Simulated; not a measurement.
Reaction (redistribution): `[SiH3]C1([SiH3])[SiH2]S1` + `C[O][Al]([OH])[OH]` → `C[O][Al]([OH])[SiH3]` + `OC1([SiH3])[SiH2]S1`

Calculated with an electronic-structure code (gas phase, PBE0-D4/def2-TZVP geometries, no zero-point term in ΔE). CCSD(T)/CBS is the MP2 limit (def2-TZVPP, def2-QZVPP) plus CCSD(T) − MP2 in def2-TZVPP, frozen cores. Functionals use def2-TZVPP. B3LYP here is the variant with VWN-RPA as its local correlation; programs differ in this. One conformer a species, not always the lowest.

`[SiH3]C1([SiH3])[SiH2]S1`:

Z-matrix (Å, degrees):
```
Si
C 1 1.864
H 1 1.489 2 109.6
H 1 1.486 2 109.5 3 120.1
H 1 1.486 2 110.1 3 -119.7
Si 2 1.864 1 119.4 3 55.7
Si 2 1.842 1 117.7 3 -98.3
S 2 1.900 1 110.9 3 -173.4
H 6 1.486 2 109.5 1 -175.8
H 6 1.489 2 109.6 1 -55.7
H 6 1.486 2 110.1 1 64.0
H 7 1.478 2 118.8 1 150.2
H 7 1.478 2 118.8 1 4.2
```

`C[O][Al]([OH])[OH]`:

Z-matrix (Å, degrees):
```
C
O 1 1.399
H 1 1.095 2 110.0
H 1 1.096 2 112.5 3 -120.6
H 1 1.095 2 110.0 3 118.7
Al 2 1.678 1 134.3 3 120.6
O 6 1.689 2 119.4 1 -0.0
O 6 1.689 2 120.5 1 180.0
H 7 0.955 6 122.5 2 -180.0
H 8 0.955 6 122.3 2 -0.0
```

`C[O][Al]([OH])[SiH3]`:

Cartesian coordinates in Å:
```
C 0.648 1.982 0.689
O 0.314 0.740 1.233
Al -0.181 -0.755 0.631
O -0.478 -2.013 1.721
Si -0.488 -1.188 -1.749
H 0.575 1.998 -0.406
H -0.017 2.758 1.083
H 1.674 2.250 0.962
H -0.380 -1.925 2.669
H -1.888 -1.600 -2.048
H -0.194 0.027 -2.562
H 0.414 -2.274 -2.223
```

`OC1([SiH3])[SiH2]S1`:

Z-matrix (Å, degrees):
```
C
Si 1 1.879
Si 1 1.861 2 119.9
O 1 1.387 2 111.8 3 -155.6
S 1 1.910 2 109.7 3 74.4
H 2 1.487 1 109.7 3 101.2
H 2 1.484 1 107.3 3 -17.8
H 2 1.485 1 110.4 3 -138.0
H 3 1.482 1 115.7 2 -152.2
H 3 1.480 1 122.4 2 -6.8
H 4 0.964 1 110.0 2 178.6
```

Question: Is it downhill or uphill in electronic energy at CCSD(T)/CBS, and by how much? (Estimate.)

Answer: Computed: Uphill: ΔE = +247.3 kJ/mol.

Question: What do these levels give: ωB97M-V, B2PLYP, B3LYP, MP2/def2-TZVPP, CCSD(T)/def2-TZVPP, SCS-MP2/def2-QZVPP? (Best estimate.)

Answer: the program gave: ωB97M-V 242.3, B2PLYP 239.3, B3LYP 222.3, MP2/def2-TZVPP 265.4, CCSD(T)/def2-TZVPP 243.4, SCS-MP2/def2-QZVPP 262.4 kJ/mol.

Largest T1 diagnostic among the species: 0.014.

The D4 term adds +9.3 kJ/mol with B3LYP and +4.9 kJ/mol with PBE0; it sums over pairs of atoms, weighted by their polarisabilities, and B3LYP, whose exchange is more repulsive, gets the larger term. From PBE to PBE0 (25 % exact exchange), in def2-TZVPP and without D4, ΔE moves by +18.0 kJ/mol.

Wall times of runs on species here (10 to 13 atoms): PBE0-D4/def2-TZVPP single point (4 runs), 2.6 to 7.5 s each; B97M-V/def2-TZVPP single point (2 runs), 4.2 to 8 s each; wB97M-V/def2-TZVPP single point (4 runs), 10 to 26 s each; PBE0-D4/def2-TZVP relaxation (4 runs), 27 s to 1.8 min each; PBE0-D4/def2-TZVP vibrational analysis (2 runs), 94 s to 1.9 min each; CCSD(T)/def2-TZVPP single point (4 runs), 2 to 11 min each. They ran on 4 threads of various Arm Neoverse processors (where recorded). Some hosts were shared, so the times are rough. The program was a development build.
